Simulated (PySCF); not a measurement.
A GIAO shielding run with PySCF (density fitting, non-relativistic, gas phase) on [Cu(CNMe)2]+ (SMILES C[N+]#[C-]->[Cu+]<-[C-]#[N+]C):

```
$ OMP_NUM_THREADS=1 python probes_run.py task.json out

{"job": {"kind": "nmr", "xc": "PBE0", "basis": {"default": "pcSseg-1", "Cu": "pcSseg-2"}}, "charge": 1, "multiplicity": 1}
Cu     0.026757    -0.010493     0.000866
C      0.027305    -0.012836     1.890073
N      0.019409    -0.013223     3.047497
C      0.004440    -0.012091     4.458333
H     -1.036384    -0.031426     4.810148
H      0.501825     0.896127     4.826357
H      0.536339    -0.899679     4.828425
C      0.014349    -0.004912    -1.886631
N      0.001267    -0.000560    -3.043937
C     -0.013368     0.007669    -4.454751
H     -0.635387    -0.822908    -4.816637
H      1.013109    -0.109447    -4.829468
H     -0.429031     0.961669    -4.808086
```

Hardware: 1 thread of an Arm Neoverse V1, shared host. The job also computes population analyses, field gradients.

Problem. How large is the calculation?

Solution. 72 electrons, 205 basis functions and 970 auxiliary functions.

Problem. How long does it take, and how much memory does it need?

Solution. 39 s of wall time, with 15 SCF cycles and 5 response iterations; peak memory 1.1 GiB. Times on a shared host scatter by some tens of per cent.

Problem. And these other runs on the same molecule and hardware: GIAO shielding at B3LYP/pcSseg-1 (pcSseg-2 on Cu); GIAO shielding at PBE/pcSseg-1 (pcSseg-2 on Cu); spin–spin coupling at PBE/pcJ-1 (pcSseg-1 on Cu)?

Solution. B3LYP/pcSseg-1 (pcSseg-2 on Cu): 205 functions, 27 s; PBE/pcSseg-1 (pcSseg-2 on Cu): 205 functions, 48 s; PBE/pcJ-1 (pcSseg-1 on Cu): 267 functions, 52 s.
